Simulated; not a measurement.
Lv, configuration [Rn] 5f14 6d10 7s2 7p4 (a chosen configuration; the ground configuration is not known).

Calculated with a radial shooting solver on a logarithmic mesh with Libxc functionals: non-relativistic Kohn-Sham, AM05, spin-polarised, spherical densities, point nucleus; open shells are filled with parallel spins first (spin-orbit coupling, left out, can overturn this in heavy ions); relativity is left out, which matters for an element this heavy.

Energy parts (eV):
part                       energy
total                 -1210348.89
kinetic                1210104.71
electron-nucleus      -2865739.29
Hartree                 462190.06
exchange-correlation    -16904.37

Orbitals (lengths in bohr, moments of r in powers of bohr; r(max) is where P^2 peaks):
orbital  occ.  eigenvalue (eV)    r(max)      <r>   <1/r>
1s up       1        -162494.0  0.008652  0.01302   115.4
1s down     1        -162494.0  0.008652  0.01302   115.4
2s up       1        -29564.15   0.04653  0.05404   27.63
2s down     1        -29564.14   0.04653  0.05404   27.63
2p up       3        -28820.65   0.03590  0.04545   27.69
2p down     3        -28820.64   0.03590  0.04545   27.69
3s up       1        -8076.534    0.1240   0.1322   11.10
3s down     1        -8076.525    0.1240   0.1322   11.10
3p up       3        -7693.198    0.1157   0.1247   11.08
3p down     3        -7693.187    0.1157   0.1247   11.08
3d up       5        -6975.049   0.08927   0.1071   11.06
3d down     5        -6975.039   0.08927   0.1071   11.06
4s up       1        -2338.317    0.2628   0.2715   5.257
4s down     1        -2338.303    0.2628   0.2715   5.257
4p up       3        -2147.223    0.2580   0.2681   5.196
4p down     3        -2147.207    0.2580   0.2681   5.196
4d up       5        -1787.059    0.2438   0.2586   5.079
4d down     5        -1787.044    0.2438   0.2586   5.079
4f up       7        -1278.142    0.1985   0.2367   4.912
4f down     7        -1278.128    0.1985   0.2367   4.912
5s up       1        -603.8542    0.5095   0.5247   2.630
5s down     1        -603.8278    0.5095   0.5247   2.630
5p up       3        -518.3869    0.5158   0.5351   2.552
5p down     3        -518.3588    0.5158   0.5351   2.552
5d up       5        -361.9165    0.5283   0.5589   2.388
5d down     5        -361.8849    0.5283   0.5589   2.388
5f up       7        -158.0610    0.5512   0.6163   2.087
5f down     7        -158.0214    0.5512   0.6162   2.087
6s up       1        -113.9829     1.002    1.062   1.238
6s down     1        -113.9173     1.002    1.062   1.238
6p up       3         -83.5605     1.053    1.135   1.152
6p down     3         -83.4892     1.053    1.134   1.152
6d up       5         -33.7739     1.201    1.365  0.9464
6d down     5         -33.6131     1.200    1.359  0.9496
7s up       1         -12.1842     2.278    2.584  0.4842
7s down     1         -11.1569     2.257    2.578  0.4876
7p up       3          -5.8706     2.647    3.112  0.3998
7p down     1          -4.8249     2.640    3.175  0.3949

The highest occupied level is 7p down at -4.825 eV. Summed over all electrons, <r^2> = 106.3 bohr^2, which gives a Langevin (diamagnetic) susceptibility term of -84.2 x 10^-6 cm^3/mol. The density falls to 0.001 e/bohr^3 at r = 5.04 bohr.

Cost: the calculation behind this took 0.4 s of wall time on one thread (processor not recorded).
